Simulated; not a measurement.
Coherent X-ray form factor from a spherical all-electron density. Calculated with a radial shooting solver on a logarithmic mesh with Libxc functionals: Dirac Kohn-Sham, BLYP, spin-unpolarised, spherical densities, finite nucleus; Fermi nuclear charge, rms radius of each element as measured or else 0.836 A^(1/3) + 0.57 fm.

| sin(theta)/lambda (1/angstrom) | f0 (electrons) |
|---|---|
| 0.05 | 96.784 |
| 0.1 | 93.589 |
| 0.15 | 89.279 |
| 0.2 | 84.506 |
| 0.25 | 79.657 |
| 0.3 | 74.976 |
| 0.4 | 66.611 |
| 0.5 | 59.729 |
| 0.6 | 54.081 |
| 0.8 | 45.330 |
| 1 | 38.815 |
| 1.25 | 32.568 |
| 1.5 | 27.541 |
| 2 | 20.035 |

The species is in the configuration that NIST lists as its ground one. Which atom or ion scatters so?

Answer. The einsteinium ion Es+, [Rn] 5f11 7s1. Extrapolating in s^2 from the first two rows gives f0(0) = 97.8, near the electron count 98; among species with that count, the fall with angle is slower the higher Z, and the table is that of Z = 99; from so few rows the species is fixed only to a neighbour or two.

Time and hardware: the calculation behind this took 0.18 s (wall time) on one thread (processor not recorded).
